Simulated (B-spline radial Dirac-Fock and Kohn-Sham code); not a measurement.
**The Hs atom: differential elastic cross section for electrons at 660 eV**

Model: relativistic (Dirac) partial waves in the static field of the Dirac-Fock atom with Furness-McCarthy exchange, without polarisation or absorption potentials. Program: a radial B-spline solver.

```csv
θ (°),dσ/dΩ (a₀²/sr),Sherman function
5,84.0,-0.002
10,24.2,-0.004
15,6.77,0.005
20,3.49,0.037
25,2.61,0.057
30,1.80,0.056
35,0.944,0.029
40,0.328,-0.104
45,0.135,-0.419
50,0.299,-0.118
55,0.588,0.025
60,0.764,0.090
65,0.707,0.146
70,0.462,0.225
75,0.184,0.387
80,0.0268,0.623
85,0.0585,-0.719
90,0.231,-0.384
95,0.420,-0.268
100,0.506,-0.222
105,0.441,-0.209
110,0.269,-0.231
115,0.0927,-0.334
120,0.00625,-0.811
125,0.0406,0.302
130,0.149,0.139
135,0.242,0.092
140,0.247,0.075
145,0.157,0.074
150,0.0420,0.079
155,0.0108,-0.454
160,0.146,-0.076
165,0.452,-0.031
170,0.837,-0.015
175,1.16,-0.006
```

The total elastic cross section is 13.2 a₀², the first transport cross section 3.42 a₀² and the second, weighted with (3/2) sin²θ, 4.44 a₀². The mean deflection is ⟨1 − cos θ⟩ = 0.259, and 12 % of the collisions scatter beyond 90°.

On this grid of angles the cross section has minima near 45°, 80°, 120°, 155°, from interference among the few low partial waves with large phase shifts.

Values without a named source are computed, but for edge energies of neutral atoms, which are taken from tables.
